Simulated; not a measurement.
Saddle point of C₂H₈MgO, singlet (CH₄MgO ([CH3][Mg][OH]) + CH₄ → C₂H₆Mg ([CH3][Mg][CH3]) + H₂O (still joined by a long Mg–O bond); bonds formed: Mg1–C5, O2–H4; bonds broken: H4–C5; bonds weakened to dative contacts: Mg1–O2), PBE0-D4/def2-TZVP structure:

```xyz
12
angstrom
Mg 0.3249 0.0716 0.2750
O 0.6583 1.7386 -0.7111
C 0.8943 -1.0197 1.9516
H -0.1837 1.1491 -1.2049
C -1.0977 -0.0770 -1.4419
H 0.5771 2.6924 -0.7063
H 1.9797 -1.1581 1.9996
H 0.5986 -0.5253 2.8834
H 0.4434 -2.0174 1.9636
H -1.9952 -0.2989 -0.8488
H -0.7367 -1.0320 -1.8465
H -1.4629 0.4767 -2.3138
```

Energies are electronic, without zero-point energy. Barriers and step energies count from the start structure reached by relaxing down the imaginary mode; all methods use the PBE0-D4 structures, on which another method's saddle can fall below an end. Program: an electronic-structure code. Basis: def2-TZVPP, with def2-QZVPP for the basis limit. Cores are frozen in the correlated methods. The outer core shell of Li, Na, Mg and K is correlated. The def2 sets are not built for correlating such inner shells, so the correlated values are less sure here. B3LYP uses VWN-RPA correlation. Extrapolation: Hartree–Fock as exp(−7.88 √X), correlation as X^−2.97.

```
      method  barrier (kcal/mol)  step energy (kcal/mol)
       SPW92               18.70                   19.10
      PBE-D4               25.01                   20.80
     BLYP-D4               29.18                   22.98
   r2SCAN-D4               26.95                   21.71
      B97M-V               30.41                   20.87
     PBE0-D4               26.86                   20.18
    B3LYP-D4               30.23                   22.31
  r2SCAN0-D4               28.17                   20.97
    BHLYP-D4               32.78                   21.82
CAM-B3LYP-D4               30.26                   22.17
     wB97X-V               30.23                   21.49
     wB97M-V               29.70                   20.71
      B2PLYP                   ?                   22.17
    PBE-QIDH               28.69                   20.46
  RPA on PBE                   ?                   20.19
          HF               39.97                   21.62
         MP2                   ?                   21.65
        CCSD               31.73                   20.66
     CCSD(T)               30.08                   20.47
```

Task: Fill in the withheld barriers. (To be estimated.)

Result: The calculation gives: MP2 29.76; RPA on PBE 29.80; B2PLYP 30.68 kcal/mol. Each is the energy of the saddle less that of the start structure, by the same method.

For comparison, the barrier by CCSD(T) at an estimated basis limit (MP2 extrapolated from triple and quadruple zeta, plus CCSD(T) − MP2 in triple zeta) is 30.64 kcal/mol.

No T1 diagnostic of these runs exceeds 0.010.

Labels in which every atom is bracketed show which atoms are joined, not bond orders.

For scale, one of the runs: CCSD(T)/def2-TZVPP, 237 basis functions (an equivalent command: `dft run in.yaml --threads 4`). The run took 120 s on 4 CPU threads (shared host), with 4.9 GiB of host memory at its peak.
